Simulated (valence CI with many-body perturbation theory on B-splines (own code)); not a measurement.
Results of a calculation; reference values are marked as such.
# A CI+MBPT run for Lv XIII

Method: valence CI with perturbative core correlation (CI+MBPT): four valence electrons over a frozen Dirac-Fock core [Rn] 5f14, radial functions for each j: 9 s, 9 p, 10 d, 8 f, 5 g, 3 h, 1 i, with the one-electron correlation potential Σ1 (screened to all orders), the two-electron term Σ2, the three-electron term Σ3, Breit, model QED; selected single and double excitations, second order for the rest, scaled by the run's own slope (own B-spline code, finite nucleus).

Command, and the settings that its task file holds:

```sh
python run_cv.py task.json out
```

```
atom Lv  Z=116  mass_number=293  rms_radius_fm=6.1226
core [Rn] 5f14
valence 6d4
avg = 1
basis = L
breit = 1
cap = 40000
capref = 1200
cscale = 1
de = 0.0
dress = 0
eps = 2e-08
extrap = 1
h = 0.27
hh = 1
l2 = 3
lcore = 6
maxit = 60
n2 = 5
natural = 1
nlev = 60
nno = [6, 6, 7, 6, 4, 3, 1]
nroot = 26
nsp = [3, 3, 3, 2, 1, 0, 0]
pt2 = 1
qed = 1
rpa = 1
s1 = 1
s2 = 1
s3 = 1
screen = 1
tol = 2e-05
whole = 1
```

(1) Roughly how long does this run take on one core of Intel(R) Xeon(R) Processor @ 2.30GHz, and how much memory?

Log. The first blocks belong to the next ion, which gives the ionisation energy. Fields: 2J, parity (1 odd), roots, reference size, generating configurations, candidates as configurations/state functions, variational space P, stored matrix elements, Davidson steps; e2 is the range of second-order energies in hartree. The first line gives the box (bohr), its intervals, the orbitals and the steps of their self-consistent field. Window is the range of levels sought, series limit the energy at which the first omitted orbital would enter, core excitation an estimate of the first excitation out of the core, left out the lowest levels not solved, and shifts from estimates the range by which levels moved from their first estimate, all in cm⁻¹.

```
rmax 12.1 intervals 61 orbitals 81 references ['6d4', '6d3 7s', '6d2 7s2', '6d3 7p', '6d3 6f'] scf 6 t 2.5
2J=3 par=0 roots 2 ref 41 generators 6 cand 5604/12565 P 1173/2911 nnz 2.5e+06 it 5
2J=3 par=0 roots 2 ref 41 generators 15 cand 9938/24256 P 1931/4869 nnz 5.4e+06 it 5
   second order: generators 32 cand 18794/45288 e2 -0.00003 -0.00002
reference levels 715, estimated 105, window 364348 1/cm; series limit 1013019, core excitation 469710
2J=0 par=0 roots 8 ref 15 generators 13 cand 18128/36741 P 4388/7997 nnz 7.4e+06 it 5
2J=0 par=0 roots 8 ref 15 generators 55 cand 56452/134027 P 8332/16481 nnz 1.9e+07 it 8
   second order: generators 113 cand 95847/244295 e2 -0.00010 -0.00003
2J=2 par=0 roots 10 ref 30 generators 13 cand 21159/133415 P 1773/7990 nnz 1e+07 it 5
2J=2 par=0 roots 10 ref 30 generators 46 cand 56480/353595 P 6509/31328 nnz 1e+08 it 7
   second order: generators 94 cand 82182/526880 e2 -0.00017 -0.00005
2J=8 par=0 roots 13 ref 53 generators 15 cand 23624/282769 P 1097/7981 nnz 1.2e+07 it 8
2J=8 par=0 roots 13 ref 53 generators 52 cand 54946/606816 P 3899/29192 nnz 1.2e+08 it 8
   second order: generators 113 cand 95742/1178865 e2 -0.00058 -0.00026
2J=4 par=0 roots 16 ref 50 generators 19 cand 25107/218148 P 1265/7997 nnz 1.1e+07 it 8
2J=4 par=0 roots 16 ref 50 generators 64 cand 62447/547709 P 4765/30583 nnz 1.2e+08 it 8
   second order: generators 125 cand 94543/899486 e2 -0.00051 -0.00017
2J=6 par=0 roots 14 ref 51 generators 11 cand 22313/243754 P 1124/7999 nnz 1.1e+07 it 8
2J=6 par=0 roots 14 ref 51 generators 48 cand 55484/610994 P 3990/30001 nnz 1.2e+08 it 8
   second order: generators 102 cand 93449/1058896 e2 -0.00058 -0.00026
2J=10 par=0 roots 6 ref 42 generators 7 cand 14551/146803 P 1329/7999 nnz 1.1e+07 it 5
2J=10 par=0 roots 6 ref 42 generators 37 cand 48928/487399 P 4313/29747 nnz 1.3e+08 it 8
   second order: generators 72 cand 75302/869011 e2 -0.00028 -0.00019
2J=12 par=0 roots 3 ref 32 generators 4 cand 9239/86130 P 1402/7987 nnz 1.3e+07 it 4
2J=12 par=0 roots 3 ref 32 generators 18 cand 36301/336127 P 4381/27130 nnz 1.1e+08 it 6
   second order: generators 43 cand 64106/694878 e2 -0.00017 -0.00012
2J=4 par=1 roots 2 ref 82 generators 9 cand 16358/112327 P 1487/8000 nnz 1e+07 it 5
2J=4 par=1 roots 2 ref 82 generators 26 cand 40616/339258 P 3464/20276 nnz 5.2e+07 it 5
   second order: generators 50 cand 69572/608403 e2 -0.00020 -0.00013
2J=2 par=1 roots 2 ref 61 generators 9 cand 19726/113503 P 1961/7998 nnz 9.4e+06 it 5
2J=2 par=1 roots 2 ref 61 generators 26 cand 40456/234141 P 3827/17040 nnz 3.3e+07 it 5
   second order: generators 51 cand 77095/485156 e2 -0.00015 -0.00013
left out: unestimated 526176, estimated 419058, shifts from estimates -26 to 96
operators 12.0
```

The Davidson iterations converged.

No measured levels were compared; by estimate terms of the open shell hold to 2 to 4 % of their energy, and close levels can change places. Core correlation moves these levels by up to 16000 cm⁻¹, and in measured spectra 5 to 20 % of such shifts remained as error; rates that hang on mixing are uncertain with them. The list stops below the first excitations out of the core. The start configuration was taken from a lighter ion of the sequence.

```
Valence energy                            : -34.49451 hartree
Ionisation energy                         : 205.79 eV
Reference configurations for the orbitals : 6d4, 6d3 7s, 6d2 7s2, 6d3 7p, 6d3 6f
Radial orbitals                           : 81
Box radius                                : 12.06 bohr
Largest variational space                 : 31328
Lowest levels                             : (6d3/2^4) J=0 0.0, (6d3/2^3 6d5/2) J=1 49445, (6d3/2^3 6d5/2) J=4 64571, (6d3/2^3 6d5/2) J=2 65032, (6d3/2^3 6d5/2) J=3 69415, (6d3/2^2 6d5/2^2) J=0 [a] 109910, (6d3/2^2 6d5/2^2) J=2 [a] 110490, (6d3/2^2 6d5/2^2) J=4 [a] 113710, (6d3/2^2 6d5/2^2) J=3 [a] 114850, (6d3/2^2 6d5/2^2) J=5 120720, (6d3/2^2 6d5/2^2) J=1 123190, (6d3/2^2 6d5/2^2) J=6 125110, (6d3/2^2 6d5/2^2) J=3 [b] 128520, (6d3/2^2 6d5/2^2) J=2 [b] 129630 cm⁻¹
```

Levels are named by their leading jj configuration (3d3/2^4 stands for four electrons in 3d with j = 3/2), which in mixed levels can hold well under half, so a name can repeat and another be missing. Letters in brackets count levels of one name in rising energy.

Answers

(1) 5.8 min on 1 thread of Intel(R) Xeon(R) Processor @ 2.30GHz, on a shared host, peak memory 1.4 GiB.
